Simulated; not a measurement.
The protactinium ion Pa2+, configuration [Rn] 5f2.5 6d0.5 (fractional occupations, a model configuration). Method: scalar-relativistic Kohn-Sham, r2SCAN, spin-polarised, spherical densities, finite nucleus; open shells are filled with parallel spins first (spin-orbit coupling, left out, can overturn this in heavy ions); meta-GGA in the generalised Kohn-Sham scheme; Fermi nuclear charge, rms radius 5.6995 fm; computed with a radial shooting solver on a logarithmic mesh with Libxc functionals.

Unscreened Slater integrals over Kohn-Sham orbitals (eV). They are taken over the spin-up orbitals.

F0(6d,6d): 8.7415
F2(6d,6d): 4.6544
F4(6d,6d): 3.1058
F0(6d,5f): 10.472
F2(6d,5f): 3.8965
F4(6d,5f): 2.2064
G1(6d,5f): 2.8615
G3(6d,5f): 2.0288
G5(6d,5f): 1.4969
F0(6d,6p): 10.197
F2(6d,6p): 4.8035
G1(6d,6p): 5.1365
G3(6d,6p): 3.2317
F0(6d,6s): 10.620
G2(6d,6s): 2.5097
F0(5f,5f): 15.834
F2(5f,5f): 7.6392
F4(5f,5f): 4.8947
F6(5f,5f): 3.5585
F0(5f,6p): 14.069
F2(5f,6p): 6.6281
G2(5f,6p): 5.0244
G4(5f,6p): 3.5958
F0(5f,6s): 15.845
G3(5f,6s): 5.3857
F0(6p,6p): 13.166
F2(6p,6p): 7.2101
F0(6p,6s): 14.337
G1(6p,6s): 8.9995
F0(6s,6s): 16.059

Derived for the open shells (J is the average intra-shell exchange parameter used in DFT+U). 5f: F4/F2 = 0.641, F6/F2 = 0.466, J = (286 F2 + 195 F4 + 250 F6)/6435 = 0.6261 eV. 6d: Racah B = F2/49 - 5 F4/441 = 0.05978 eV, C = 35 F4/441 = 0.2465 eV, C/B = 4.12, F4/F2 = 0.667, J = (F2 + F4)/14 = 0.5543 eV.

The run behind this took 0.45 s of wall time on one thread (processor not recorded).
